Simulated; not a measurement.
Reactions of Ga$_{2}$GeH$_{6}$ (`[GaH2][GaH][GeH3]`).

Computed with an electronic-structure code on PBE0-D4/def2-TZVP structures; ΔE is electronic, products minus reactants. CBS: MP2 limit from def2 TZ/QZ plus the TZ coupled-cluster correction, frozen cores. This one scheme is used for every species. DFT in def2-TZVPP. def2 core potentials past Kr. For Ga, Ge, Sn outer-core shells are correlated without core-valence functions, which leaves a few kJ/mol of doubt a bond. Scalar relativity is left out up to krypton. Each species was taken in one conformer, which may not be the lowest.

| reaction | CCSD(T)/CBS(def2) (kJ/mol) |
| --- | --- |
| `[GaH2][GaH][GeH3]` + H₂O → `[OH][GaH][GaH2]` + GeH₄ | -26 |
| `[GaH2][GaH][GeH3]` + `F[SiH](F)S` → `F[SiH](F)[S][GeH3]` + `[GaH2][GaH2]` | -7 |
| `[GaH2][GaH][GeH3]` + `C=[CH][SnH3]` → `C=[C]([GaH2])[SnH3]` + `[GaH2][GeH3]` | 39 |
| `[GaH2][GaH][GeH3]` + `BCCBO` → `O[BH][GaH][GeH3]` + `BC[CH2][GaH2]` | 74 |
| `[GaH2][GaH][GeH3]` + `BC` → `C[BH][GaH2]` + `[GaH2][GeH3]` | 61 |
| `[GaH2][GaH][GeH3]` + H–F → `[F][GaH][GaH2]` + GeH₄ | ? |
| `[GaH2][GaH][GeH3]` + `CO[SiH3]` → `CO[SiH2][GeH3]` + `[GaH2][GaH2]` | ? |
| `[GaH2][GaH][GeH3]` + `C=C` → `C=[CH][GaH][GeH3]` + `[GaH3]` | 45 |
| `[GaH2][GaH][GeH3]` + `OCB[SiH3]` → `[OH][GaH][GeH3]` + `[SiH3]B[CH2][GaH2]` | ? |
| `[GaH2][GaH][GeH3]` + H₂ → `[GaH2][GeH3]` + `[GaH3]` | 34 |

Q: Fill in the missing values. (Estimate.)

A: the program gave: `[GaH2][GaH][GeH3]` + H–F → `[F][GaH][GaH2]` + GeH₄: -53.9 kJ/mol; `[GaH2][GaH][GeH3]` + `CO[SiH3]` → `CO[SiH2][GeH3]` + `[GaH2][GaH2]`: +34.0 kJ/mol; `[GaH2][GaH][GeH3]` + `OCB[SiH3]` → `[OH][GaH][GeH3]` + `[SiH3]B[CH2][GaH2]`: -164.6 kJ/mol.

Largest T1 diagnostic: 0.015, for `[OH][GaH][GaH2]`.

Wall times of runs on species here (2 to 13 atoms): PBE0-D4/def2-TZVPP single point (26 runs), 0.05 to 7.5 s each on 2 to 4 threads; PBE0-D4/def2-TZVP vibrational analysis (24 runs), 0.15 s to 3.1 min each on 2 to 4 threads, plus one NVIDIA H100 GPU for one of the runs. They ran on various AMD EPYC, Arm Neoverse and Intel Xeon processors (where recorded). Some hosts and some GPUs were shared, so the times are rough. The program was a development build.
